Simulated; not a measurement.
Born–Oppenheimer molecular dynamics of Cl2H4Sn (7 atoms, charge 0, multiplicity 1). It starts at the highest image of a converged band. Of that band: A structure lower than the last end lies on the path between it and the top, so the climb from that side starts below the end, which may itself be a saddle point or a shallow side well. Neighbouring images differ by up to 1.9 eV, so the band resolves the path poorly. A vibrational analysis at the climbing image gives one clearly imaginary mode, 1254i cm⁻¹: a first-order saddle point.

Theory: RHF/def2-SVP.

| Item | Value |
| --- | --- |
| ensemble | NVE (velocity Verlet) |
| time step | 0.5 fs |
| steps asked | 200 |
| starting velocities drawn for | 300 K |
| seed | 7266 |

Frames 1 fs apart, positions in Å, forces in eV/Å.

Velocities at 45 fs (Å/ps):

```
Sn -4.52 -0.97 2.13
Cl 9.18 -1.84 -15.46
Cl 2.08 2.68 7.50
H -6.32 13.92 21.00
H -18.37 -5.25 2.07
H 65.50 41.02 18.69
H 95.65 35.29 -12.49
```

```xyz
7
Properties=species:S:1:pos:R:3:forces:R:3 time_fs=45 energy_less_start_eV=-1.626 T=2816
Sn 0.060 0.197 -0.057 -0.63 -0.31 -1.69
Cl -0.552 0.629 2.145 0.64 0.41 0.53
Cl 1.981 0.275 -1.526 -0.29 0.25 1.11
H -1.049 1.123 -0.937 0.13 0.36 0.03
H -0.358 -1.410 -0.140 0.16 -0.70 0.03
H 3.801 1.989 0.962 -0.02 0.31 0.57
H 3.782 2.350 1.636 0.01 -0.32 -0.58
7
Properties=species:S:1:pos:R:3:forces:R:3 time_fs=46 energy_less_start_eV=-1.635 T=2828
Sn 0.056 0.196 -0.054 -0.59 -0.51 -1.98
Cl -0.542 0.627 2.130 0.57 0.47 0.89
Cl 1.983 0.278 -1.519 -0.33 0.24 1.12
H -1.055 1.139 -0.916 0.15 0.33 -0.02
H -0.376 -1.418 -0.138 0.21 -0.52 0.01
H 3.867 2.031 0.982 -0.02 -0.31 -0.57
H 3.877 2.384 1.622 0.01 0.30 0.56
7
Properties=species:S:1:pos:R:3:forces:R:3 time_fs=47 energy_less_start_eV=-1.613 T=2797
Sn 0.051 0.195 -0.053 -0.56 -0.75 -2.31
Cl -0.533 0.625 2.115 0.50 0.53 1.27
Cl 1.985 0.281 -1.511 -0.37 0.22 1.12
H -1.059 1.158 -0.895 0.17 0.28 -0.06
H -0.392 -1.431 -0.136 0.27 -0.28 -0.02
H 3.932 2.070 0.997 -0.10 -0.78 -1.37
H 3.973 2.421 1.613 0.09 0.77 1.36
7
Properties=species:S:1:pos:R:3:forces:R:3 time_fs=48 energy_less_start_eV=-1.617 T=2802
Sn 0.047 0.193 -0.051 -0.54 -0.99 -2.66
Cl -0.523 0.624 2.100 0.42 0.59 1.67
Cl 1.987 0.283 -1.502 -0.40 0.21 1.13
H -1.062 1.179 -0.874 0.20 0.22 -0.08
H -0.405 -1.448 -0.134 0.33 -0.02 -0.04
H 3.996 2.102 0.999 -0.12 -0.57 -0.97
H 4.070 2.466 1.617 0.11 0.56 0.95
7
Properties=species:S:1:pos:R:3:forces:R:3 time_fs=49 energy_less_start_eV=-1.612 T=2793
Sn 0.042 0.192 -0.049 -0.51 -1.20 -3.02
Cl -0.514 0.622 2.086 0.34 0.65 2.08
Cl 1.988 0.286 -1.494 -0.43 0.19 1.12
H -1.062 1.203 -0.855 0.23 0.15 -0.11
H -0.414 -1.464 -0.132 0.37 0.22 -0.06
H 4.059 2.128 0.993 0.02 0.10 0.15
H 4.167 2.515 1.629 -0.03 -0.11 -0.17
7
Properties=species:S:1:pos:R:3:forces:R:3 time_fs=50 energy_less_start_eV=-1.564 T=2720
Sn 0.037 0.191 -0.048 -0.46 -1.36 -3.39
Cl -0.504 0.621 2.072 0.26 0.72 2.51
Cl 1.990 0.289 -1.485 -0.45 0.18 1.12
H -1.061 1.228 -0.836 0.27 0.07 -0.13
H -0.421 -1.478 -0.131 0.40 0.41 -0.08
H 4.123 2.156 0.988 0.21 0.63 1.00
H 4.264 2.563 1.640 -0.22 -0.64 -1.02
7
Properties=species:S:1:pos:R:3:forces:R:3 time_fs=51 energy_less_start_eV=-1.522 T=2655
Sn 0.033 0.190 -0.047 -0.40 -1.45 -3.77
Cl -0.494 0.620 2.059 0.18 0.78 2.93
Cl 1.991 0.292 -1.476 -0.46 0.17 1.11
H -1.057 1.253 -0.819 0.29 -0.01 -0.15
H -0.423 -1.488 -0.131 0.40 0.52 -0.10
H 4.189 2.189 0.992 0.31 0.77 1.20
H 4.360 2.606 1.641 -0.32 -0.78 -1.21
7
Properties=species:S:1:pos:R:3:forces:R:3 time_fs=52 energy_less_start_eV=-1.511 T=2638
Sn 0.028 0.188 -0.046 -0.30 -1.48 -4.13
Cl -0.484 0.619 2.046 0.10 0.85 3.36
Cl 1.993 0.295 -1.466 -0.47 0.16 1.09
H -1.050 1.279 -0.803 0.30 -0.08 -0.17
H -0.422 -1.493 -0.131 0.38 0.57 -0.12
H 4.257 2.230 1.007 0.23 0.48 0.73
H 4.452 2.641 1.631 -0.24 -0.49 -0.75
7
Properties=species:S:1:pos:R:3:forces:R:3 time_fs=53 energy_less_start_eV=-1.493 T=2608
Sn 0.023 0.186 -0.046 -0.18 -1.44 -4.48
Cl -0.474 0.619 2.035 0.03 0.91 3.77
Cl 1.994 0.298 -1.457 -0.46 0.15 1.07
H -1.040 1.304 -0.789 0.30 -0.14 -0.20
H -0.417 -1.493 -0.133 0.33 0.53 -0.14
H 4.327 2.275 1.029 -0.09 -0.17 -0.25
H 4.542 2.672 1.615 0.08 0.16 0.24
7
Properties=species:S:1:pos:R:3:forces:R:3 time_fs=54 energy_less_start_eV=-1.444 T=2535
Sn 0.018 0.185 -0.046 -0.04 -1.33 -4.80
Cl -0.465 0.619 2.025 -0.04 0.97 4.16
Cl 1.995 0.301 -1.446 -0.45 0.14 1.05
H -1.028 1.327 -0.776 0.28 -0.19 -0.22
H -0.409 -1.488 -0.136 0.27 0.42 -0.16
H 4.397 2.318 1.048 -0.48 -0.79 -1.13
H 4.633 2.704 1.600 0.47 0.78 1.12
7
Properties=species:S:1:pos:R:3:forces:R:3 time_fs=55 energy_less_start_eV=-1.423 T=2502
Sn 0.013 0.183 -0.047 0.12 -1.17 -5.08
Cl -0.455 0.619 2.015 -0.10 1.03 4.51
Cl 1.996 0.305 -1.436 -0.43 0.13 1.02
H -1.013 1.349 -0.766 0.24 -0.22 -0.25
H -0.398 -1.479 -0.141 0.18 0.24 -0.18
H 4.462 2.354 1.058 -0.51 -0.74 -1.03
H 4.728 2.743 1.596 0.50 0.74 1.02
7
Properties=species:S:1:pos:R:3:forces:R:3 time_fs=56 energy_less_start_eV=-1.422 T=2499
Sn 0.009 0.181 -0.048 0.28 -0.97 -5.31
Cl -0.445 0.619 2.007 -0.15 1.08 4.82
Cl 1.997 0.308 -1.425 -0.40 0.12 0.98
H -0.995 1.369 -0.758 0.19 -0.24 -0.28
H -0.386 -1.468 -0.148 0.09 0.01 -0.20
H 4.523 2.384 1.057 -0.06 -0.08 -0.11
H 4.828 2.789 1.601 0.05 0.07 0.10
```

Of the whole run (100 fs, mean temperature of the second half 3052 K): The conserved energy stayed within 0.14 meV per atom of its start (net change -0.07 meV per atom), so the integration is sound. The kinetic energy rose, since the run started high on the potential surface and went downhill. It ends in pieces (Cl2H2Sn + H2), so much of that is their flight and rotation, not heat. A run of 0.1 ps of so small a system gives no equilibrium averages. The orbitals stay closed-shell, which can raise the energy where a bond breaks towards radicals; this wasn't checked here.

Time of the run: 4.9 min on 1 thread of Arm Neoverse V2, on a shared host, peak memory 0.19 GiB.
